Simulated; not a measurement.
All-electron atom: No4+ in [Rn] 5f12.

Method: non-relativistic Kohn-Sham, BLYP, spin-polarised, spherical densities, point nucleus; open shells are filled with parallel spins first (spin-orbit coupling, left out, can overturn this in heavy ions); relativity is left out, which matters for an element this heavy; computed with a radial shooting solver on a logarithmic mesh with Libxc functionals.

Energy parts (hartree):
total: -32791.6343
kinetic: 32786.7439
electron-nucleus: -77662.4545
Hartree: 12599.9862
exchange-correlation: -515.9098

Orbitals (lengths in bohr, moments of r in powers of bohr; r(max) is where P^2 peaks):
orbital  occ.  eigenvalue (hartree)    r(max)
1s down     1             -4575.952  0.009840
1s up       1             -4575.952  0.009840
2s up       1             -811.6374   0.05309
2s down     1             -811.6359   0.05309
2p up       3             -788.1039   0.04103
2p down     3             -788.1030   0.04103
3s up       1             -212.5875    0.1426
3s down     1             -212.5700    0.1426
3p up       3             -200.7986    0.1333
3p down     3             -200.7825    0.1333
3d up       5             -178.7550    0.1034
3d down     5             -178.7430    0.1034
4s up       1             -57.57303    0.3068
4s down     1             -57.56638    0.3068
4p up       3             -51.92693    0.3025
4p down     3             -51.91986    0.3026
4d up       5             -41.34132    0.2887
4d down     5             -41.33295    0.2887
4f up       7             -26.51203    0.2399
4f down     7             -26.49885    0.2400
5s up       1             -13.90659    0.6135
5s down     1             -13.85571    0.6133
5p up       3             -11.57118    0.6270
5p down     3             -11.51936    0.6267
5d up       5              -7.40040    0.6585
5d down     5              -7.34736    0.6581
6s up       1              -3.07315     1.296
6s down     1              -3.04766     1.299
6p up       3              -2.38916     1.402
5f up       7              -2.37345    0.7470
6p down     3              -2.36898     1.407
5f down     5              -2.32411    0.7469

The highest occupied level is 5f down at -63.242 eV. Virial ratio -V/T = 2.00015. The spin density at the nucleus is -0.070 e/bohr^3 (1s 0.001, 2s -0.218, 3s -0.394, 4s -0.101, 5s -1.048, 6s 1.690). Spin moment in Bohr magnetons: 2.

Run time: the run behind this needed 0.36 s of wall time on one thread (processor not recorded).
